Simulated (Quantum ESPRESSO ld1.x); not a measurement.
Species: the molybdenum ion Mo+. Configuration: [Kr] 4d5.

Calculated with ld1.x of Quantum ESPRESSO 7.5: Dirac Kohn-Sham, revPBE, spin-unpolarised, spherical densities, point nucleus; open shells fill j = l - 1/2 first.

Energy parts (eV):
part                   energy
total                 -110184
kinetic                114254
electron-nucleus      -265948
Hartree                 44879
exchange-correlation    -3368

Orbitals (lengths in bohr, moments of r in powers of bohr; r(90%) holds 90 % of the orbital's charge):
orbital  occ.  eigenvalue (eV)  r(90%)
1s1/2       2         -19820.6  0.0630
2s1/2       2         -2804.28   0.237
2p1/2       2         -2579.94   0.214
2p3/2       4         -2473.39   0.220
3s1/2       2         -482.783   0.633
3p1/2       2         -397.451   0.640
3p3/2       4         -379.909   0.655
3d3/2       4         -229.216   0.661
3d5/2       6         -225.895   0.666
4s1/2       2         -70.8758    1.62
4p1/2       2         -46.7732    1.81
4p3/2       4         -44.3112    1.86
4d3/2       4         -10.3860    3.06
4d5/2       1         -10.1715    3.10

The highest occupied level is 4d5/2 at -10.172 eV. For comparison, the ionisation energy in NIST's Atomic Spectra Database is 16.2 eV (semi-empirical). In exact Kohn-Sham theory the highest level is minus the ionisation energy, but local and semilocal functionals leave it too shallow, through self-interaction and a potential that decays too fast; potentials with the right tail come closer. The density falls to 0.001 e/bohr^3 at r = 3.99 bohr. Summed over all electrons, <r^2> = 39.19 bohr^2, which gives a Langevin (diamagnetic) susceptibility term of -31 x 10^-6 cm^3/mol.

Beside tabulated values, note that spin-unpolarised runs miss the spin-polarisation part of the exchange energy of open shells.

Time and hardware: the calculation behind this needed 0.77 s on one thread (processor not recorded).
